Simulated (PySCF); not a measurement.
Magnetic susceptibility: `InChI=1S/C5H11NP/c1-6(2)7(3)4-5-7/h4-5H,1-3H3/q+1`, charge +1

Molfile (atoms numbered from 1):
```
C5H11NP
     RDKit          3D

 18 18  0  0  0  0  0  0  0  0999 V2000
    1.6245    0.2934   -1.1566 C   0  0  0  0  0  0  0  0  0  0  0  0
    0.7959   -0.3197   -0.1294 N   0  0  0  0  0  0  0  0  0  0  0  0
    1.5424   -0.7865    1.0346 C   0  0  0  0  0  0  0  0  0  0  0  0
   -0.7743    0.1736    0.0301 P   0  0  0  0  0  0  0  0  0  0  0  0
   -1.7711   -0.9870    0.9978 C   0  0  0  0  0  0  0  0  0  0  0  0
   -1.3739    1.8311   -0.2951 C   0  0  0  0  0  0  0  0  0  0  0  0
   -1.4897    1.0161   -1.3576 C   0  0  0  0  0  0  0  0  0  0  0  0
    2.3541   -0.4436   -1.4927 H   0  0  0  0  0  0  0  0  0  0  0  0
    2.1619    1.1700   -0.7872 H   0  0  0  0  0  0  0  0  0  0  0  0
    1.0101    0.5835   -2.0081 H   0  0  0  0  0  0  0  0  0  0  0  0
    2.2459   -1.5514    0.7047 H   0  0  0  0  0  0  0  0  0  0  0  0
    2.1052    0.0204    1.5088 H   0  0  0  0  0  0  0  0  0  0  0  0
    0.8698   -1.2301    1.7658 H   0  0  0  0  0  0  0  0  0  0  0  0
   -1.5265   -2.0070    0.6998 H   0  0  0  0  0  0  0  0  0  0  0  0
   -2.8197   -0.7776    0.7906 H   0  0  0  0  0  0  0  0  0  0  0  0
   -1.5869   -0.8580    2.0645 H   0  0  0  0  0  0  0  0  0  0  0  0
   -1.5529    2.8468   -0.0060 H   0  0  0  0  0  0  0  0  0  0  0  0
   -1.8235    1.0325   -2.3755 H   0  0  0  0  0  0  0  0  0  0  0  0
  1  2  1  0
  2  3  1  0
  2  4  1  0
  4  5  1  0
  4  6  1  0
  6  7  2  0
  7  4  1  0
  1  8  1  0
  1  9  1  0
  1 10  1  0
  3 11  1  0
  3 12  1  0
  3 13  1  0
  5 14  1  0
  5 15  1  0
  5 16  1  0
  6 17  1  0
  7 18  1  0
M  CHG  1   4   1
M  END
```

Method used: GIAO CAM-B3LYP/pcSseg-1 magnetisability, rotational g tensor and spin-rotation constants, non-relativistic, gas phase in PySCF. Geometry: GFN2-xTB.

For an ion the centre-of-mass motion in the field is neglected.

(1) What are the magnetisability and the molar susceptibility?

(2) Split it along the inertial axes a, b, c into diamagnetic and paramagnetic parts about the centre of mass, with the quadrupole moment.

(3) And the rotational g tensor?

## Answers

(1) Isotropic -1222 × 10⁻³⁰ J/T², or -73.6 × 10⁻⁶ cm³/mol; principal values -1438, -1145, -1085 × 10⁻³⁰ J/T², anisotropy 327 × 10⁻³⁰ J/T² (root of half the summed squared differences of the principal values). The susceptibility is in cgs units.

(2) 
```tsv
axis	χ (10⁻⁶ cm³/mol)	diamagnetic (10⁻⁶ cm³/mol)	paramagnetic (10⁻⁶ cm³/mol)	summed x² of all electrons (Å²)	quadrupole Θ (D Å)
a	-78.5	-518.0	439.5	139.0	+6.77
b	-76.8	-709.5	632.7	93.9	+2.80
c	-65.5	-988.0	922.4	28.2	-9.57
```
Anisotropies 2χaa − χbb − χcc = -14.8 and 2χbb − χaa − χcc = -9.5 × 10⁻⁶ cm³/mol. Θ is traceless in Buckingham's convention.

(3) 
| axis | rotational constant (GHz) | g | nuclear part | electronic part |
| --- | --- | --- | --- | --- |
| a | 3.0603 | +0.0091 | 0.6409 | -0.6319 |
| b | 2.0172 | +0.0065 | 0.6061 | -0.5996 |
| c | 1.3981 | +0.0019 | 0.6078 | -0.6058 |

Asymmetric top; isotopes 12C, 1H, 14N, 31P; no vibrational averaging.

Cost: the PySCF run behind this (18 atoms in its input) needed 41 s (wall time) on one thread of Arm Neoverse V1, with a peak memory of 0.99 GiB. The host was shared with other jobs, which can slow a run.
